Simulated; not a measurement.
Question: Successive ionisation energies (eV) of one element, from differences of total energies of ions in their ground configurations, starting at charge 0: 5.217, 10.086, 23.401, 37.992, 54.018, 71.250, 114.39, 114.40, 129.26, 136.43, 157.24, 178.84, 201.20, 217.43, 234.46, 263.68, 316.84, 336.73, 466.16, 495.86, 525.98, 556.51. All-electron calculation, Dirac Kohn-Sham, PBE, spin-unpolarised, spherical densities, point nucleus; open shells are shared between the two j in proportion to 2j + 1. Program: a radial shooting solver on a logarithmic mesh with Libxc functionals. Which element is it?

Answer: Curium (Z = 96). The first species listed is Cm in [Rn] 5f7 6d1 7s2, the last Cm21+ in [Xe] 4f14 5d7.

Run times: 23 timed runs behind this took 0.14 to 0.21 s of wall time each (median 0.17 s), on one thread (processor not recorded).
